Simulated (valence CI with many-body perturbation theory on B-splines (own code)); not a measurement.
## Energy levels of Bh⁴³⁺

Level of theory: relativistic CI+MBPT: four valence electrons over a frozen Dirac-Fock core [Kr] 4d10 4f14, radial functions for each j: 11 s, 11 p, 10 d, 8 f, 5 g, 2 h, with the one-electron correlation potential Σ1 (screened to all orders), the two-electron term Σ2, the three-electron term Σ3, Breit, model QED; selected single and double excitations, second order for the rest, scaled by the run's own slope (own B-spline code, finite nucleus).

No measured spectrum was set against this ion. As an estimate, large intervals hold to a few tenths of a per cent, small ones and those within an open d or f shell to about a per cent. The list stops below the first excitations out of the core. The start configuration was taken from a lighter ion of the sequence.

Levels 1 to 5 of 5, with energies above the lowest level, (5s^2 5p1/2^2) J=0. "Leading %" is the weight of the configuration and term that name the level; weights of strongly mixed levels are sums over their largest components and can fall short, so below about 35 % the name and the second component can differ from the true leading terms, or belong to a minority configuration. In the jj column 3d3/2^4 stands for four electrons in 3d with j = 3/2. Lifetimes count E1, E2, E3, M1 and M2 decay at the calculated energies, and are blank where another channel may lead or the interval is too uncertain; long ones can be off by a factor of two.

```json
{"No.": "1", "Configuration": "5s2.5p2", "Term": "3P", "J": "0", "E (cm⁻¹)": "0", "Leading %": "68", "Leading jj": "5s^2 5p1/2^2 (100 %)", "Lifetime": "", "g": ""}
{"No.": "2", "Configuration": "5s2.5p2", "Term": "3P", "J": "1", "E (cm⁻¹)": "1562900", "Leading %": "100", "Leading jj": "5s^2 5p1/2 5p3/2 (100 %)", "Lifetime": "24.4 ns", "g": "1.497"}
{"No.": "3", "Configuration": "5s2.5p2", "Term": "1D", "J": "2", "E (cm⁻¹)": "1589500", "Leading %": "65", "Leading jj": "5s^2 5p1/2 5p3/2 (100 %)", "Lifetime": "86.1 ns", "g": "1.168"}
{"No.": "4", "Configuration": "5s.5p3", "Term": "3P°", "J": "2", "E (cm⁻¹)": "2372900", "Leading %": "48", "Leading jj": "5s 5p1/2^2 5p3/2 (99 %)", "Lifetime": "24.1 ps", "g": "1.521"}
{"No.": "5", "Configuration": "5s.5p3", "Term": "3D°", "J": "1", "E (cm⁻¹)": "2462100", "Leading %": "31", "Leading jj": "5s 5p1/2^2 5p3/2 (97 %)", "Lifetime": "572 fs", "g": "1.124"}
```

The ionisation energy to 5s2.5p 2P°_1/2 of the next ion comes out as 1886.9 eV. All 5 levels together are meant to be complete up to 2664000 cm⁻¹.

The calculation behind this took 2.5 min of wall time on one thread of Arm Neoverse N1. The host was shared, so the time is rough.
